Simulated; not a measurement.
Dispersion coefficients C6 (hartree bohr^6) between ground-configuration atoms and ions, from the Casimir-Polder integral (3/pi) of alpha_A(iw) alpha_B(iw). Method: non-relativistic Kohn-Sham, LDA (Slater exchange, Perdew-Wang correlation), spin-polarised, spherical densities, point nucleus; open shells are filled with parallel spins first; computed with a radial shooting solver on a logarithmic mesh with Libxc functionals. Response by self-consistent Sternheimer equations with the Hartree and adiabatic LDA kernel.

\begin{tabular}{lrrrrrrr}
C6 & Kr & Kr+ & Kr2+ & Kr3+ & Kr4+ & Kr5+ & Kr6+ \\ \hline
Kr & 140.8 &  &  &  &  &  &  \\
Kr+ & 97.35 & 68.14 &  &  &  &  &  \\
Kr2+ & 71.45 & 50.39 & 37.45 &  &  &  &  \\
Kr3+ & 54.22 & 38.41 & 28.64 & 21.95 &  &  &  \\
Kr4+ & 42.47 & 30.14 & 22.50 & 17.27 & 13.59 &  &  \\
Kr5+ & 33.69 & 23.90 & 17.84 & 13.69 & 10.79 & 8.565 &  \\
Kr6+ & 27.02 & 19.11 & 14.25 & 10.93 & 8.607 & 6.838 & 5.468 \\
\end{tabular}

Static polarisabilities (bohr^3): Kr ([Kr]) 18.04, Kr+ ([Ar] 3d10 4s2 4p5) 11.00, Kr2+ ([Ar] 3d10 4s2 4p4) 7.553, Kr3+ ([Ar] 3d10 4s2 4p3) 5.541, Kr4+ ([Ar] 3d10 4s2 4p2) 4.302, Kr5+ ([Ar] 3d10 4s2 4p1) 3.444, Kr6+ ([Ar] 3d10 4s2) 2.845. The combination rule 2 Ca Cb / ((alpha_b/alpha_a) Ca + (alpha_a/alpha_b) Cb) gives 14.31 for Kr6+-Kr2+, against 14.25 from the integral.

Timing: 7 timed runs behind this took 0.52 to 0.7 s of wall time each (median 0.6 s), on one thread (processor not recorded).
